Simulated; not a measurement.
Reactions of `C#CBCO`.

Program: an electronic-structure code. Geometries: PBE0-D4/def2-TZVP. ΔE: electronic, gas phase. CCSD(T)/CBS adds triple-zeta CCSD(T) − MP2 to the extrapolated MP2 energy (def2 sets, frozen cores). This one scheme is used for every species. DFT in def2-TZVPP. B3LYP here is the variant with VWN-RPA as its local correlation; programs differ in this. def2 core potentials past Kr. For As, Sn outer-core shells are correlated without core-valence functions, which leaves a few kJ/mol of doubt a bond. Scalar relativity is left out up to krypton. One conformer a species, not always the lowest. Close contacts that the SMILES don't draw, and that count in the energies: O···B 1.68 Å in `BCO`; B···O 1.69 Å in `OCBBCl`.

```csv
reaction,B3LYP-D4 (eV),CCSD/CBS(def2) (eV),ωB97X-V (eV),CCSD(T)/CBS(def2) (eV)
`C#CBCO` + `CNP` → `C#CBP` + `CNCO`,-0.12,-0.11,-0.11,-0.14
`C#CBCO` + `CN[SiH3]` → `CBCO` + `C#CN[SiH3]`,0.19,0.23,0.16,0.24
`C#CBCO` + `[ZnH2]` → `C#C[BH][ZnH]` + CH₃OH,0.23,0.22,0.27,0.21
`C#CBCO` + `CBO` → `CBOCO` + `BC#C`,0.54,0.57,0.53,0.58
`C#CBCO` + `C[SiH2][SnH2][SH]` → `C#CB[SiH2]C` + `O[CH2][SnH2][SH]`,0.79,0.82,0.81,0.79
`C#CBCO` + `FC[SiH2]S` → `C#CBF` + `OCC[SiH2]S`,-2.13,-2.25,-2.15,-2.25
`C#CBCO` + `O=C(S)O[SiH3]` → `OCBO[SiH3]` + `C#CC(=O)S`,-0.56,-0.57,-0.48,-0.57
`C#CBCO` + `N[AsH][SiH3]` → `C#CN[AsH][SiH3]` + `BCO`,1.15,1.26,1.10,1.21
`C#CBCO` + `CCCC` → `BCO` + `C#CCCCC`,0.91,0.85,0.78,0.82
`C#CBCO` + `COBCl` → `OCBBCl` + `C#COC`,3.15,3.21,3.02,3.16
```

Largest T1 diagnostic: 0.017, for `C#CBP`.

Wall-clock times of runs on species here (3 to 16 atoms): PBE0-D4/def2-TZVPP single point (30 runs), 0.75 to 6 s each on 2 to 4 threads, plus one NVIDIA H100 GPU for one of the runs; PBE0-D4/def2-TZVP vibrational analysis (22 runs), 9 s to 5.2 min each on 2 to 4 threads, plus one NVIDIA H100 GPU for one of the runs. They ran on various AMD EPYC, Arm Neoverse and Intel Xeon processors (where recorded). Some hosts and some GPUs were shared, so the times are rough. The program was a development build.
